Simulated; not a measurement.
# Worked example: GaH2Cl + C2HF2Si → GaHCl + C2H2F2Si

Species: GaH2Cl `[Cl][GaH2]`, singlet; C2HF2Si `C#C[Si](F)F`, doublet; GaHCl `[Cl][GaH]`, doublet; C2H2F2Si `C#C[SiH](F)F`, singlet. A radical takes H: the energy is the difference in strength between the Ga–H bond broken and the Si–H bond made.

Shapes, held fixed at every level: PBE0-D4/def2-TZVP. Programs: an electronic-structure code. The zero-point and thermal change to 298 K, harmonic and unscaled (PBE0-D4/def2-TZVP), is +2.5 kJ/mol.

At CCSD(T)/def2-TZVPP; 1 Eh = 2625.50 kJ/mol:

```
 species   energy (Eh)
  GaH2Cl  -2384.429188
 C2HF2Si   -565.230661
   GaHCl  -2383.796112
C2H2F2Si   -565.893814
```

Work out ΔH(298 K) of the reaction at this level.


1. Products less reactants: (-2383.796112) + (-565.893814) − [(-2384.429188) + (-565.230661)] = -0.030077 Eh = -79.0 kJ/mol.
2. With the thermal change: -79.0 + (+2.5) = -76.5 kJ/mol.

Other levels give -85.5 (wB97M-V/def2-TZVPP) to -72.9 kJ/mol (PBE0-D4/def2-TZVPP). No measured value is set beside it here. Open shells run unrestricted. Relativity is left out for Ga. Outer-core shells of Ga are correlated, in sets that cover them unevenly.

Run times: 36 timed runs behind this (inputs of 3 to 7 atoms) needed 0.35 s to 2.4 min of wall time each (median 3.3 s), on 2 to 4 threads of Arm Neoverse V1 or Arm Neoverse V2 (where recorded). Some hosts were shared, and the program was a development build.
